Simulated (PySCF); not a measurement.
These compounds are isomers of formula C₅H₇F₃N₂.

A. SMILES C=C/C=N\NCC(F)(F)F
B. `N1C[C@@H](C)C(C(F)(F)F)=N1`
C. `FC(/C(=N/N=C)CC)(F)F`

Spectrum 1. 1H NMR (300 MHz, computed): δ 6.13 (m, 1H), 6.11 (m, 1H), 2.26 (q, 2H), 1.31 (t, 3H). 13C{1H} NMR (computed): δ 130.8 (C), 125.8 (C), 112.6 (CH2), 24.7 (CH2), 19.2 (CH3).

Spectrum 2. 1H NMR (300 MHz, computed): δ 5.16 (br s, 1H), 4.15 (m, 1H), 3.43 (m, 1H), 3.23 (m, 1H), 1.33 (d, 3H). 13C{1H} NMR (computed): δ 140.6 (C), 132.0 (C), 58.0 (CH2), 41.8 (CH), 22.0 (CH3).

Spectrum 3. 1H NMR (300 MHz, computed): δ 6.74 (m, 1H), 6.69 (m, 1H), 5.87 (br s, 1H), 5.68 (m, 1H), 5.60 (m, 1H), 3.97 (m, 2H). 13C{1H} NMR (computed): δ 137.8 (CH), 134.1 (C), 128.8 (CH), 127.4 (CH2), 58.3 (CH2).

How the numbers were obtained: GFN2-xTB geometry, NMR shieldings at PBE0/pcSseg-1/GIAO, in PySCF 2.14 (fast rotation and ring inversion assumed for equivalent nuclei, one conformer, gas phase, relativity neglected).

References, each an isolated molecule treated in the same way: TMS for 1H and 13C. Splittings of carbon signals by F and P are missing where no couplings were computed. Where no couplings were computed, multiplicities follow the n + 1 count of equivalent neighbours, and m marks all less simple cases (inequivalent or close neighbours, rings, F or P nearby). Shifts are as computed. Against solution values, carbons near 30 ppm lie about +3 ppm off and those near 130 ppm about +5 ppm. Of 1211 compounds with measured shifts, 218 miss one by over three times the rms of a fit or turn the order of signals round; such compounds aren't used in these exercises. OH and NH positions are gas-phase values without hydrogen bonding to other molecules.

**Question.** Which spectrum belongs to which compound?

**Answer.** 1–C, 2–B, 3–A.

- Spectrum 1 (C): 5 13C signals; δC 130.8 is a CF3 carbon; δC 24.7 is an sp3 CH2.
- Spectrum 2 (B): 5 13C signals; δC 132.0 is a CF3 carbon; δC 58.0 is an sp3 CH2 bonded to N.
- Spectrum 3 (A): 5 13C signals; δC 134.1 is a CF3 carbon; δC 128.8 is an alkene CH.

Time and hardware: 3 timed runs behind this (PBE0/pcSseg-1 NMR shielding; inputs of 17 atoms) took 34 s to 2 min of wall time each, on one thread of Arm Neoverse V1 or Arm Neoverse V2 (where recorded). Some hosts were shared with other jobs.
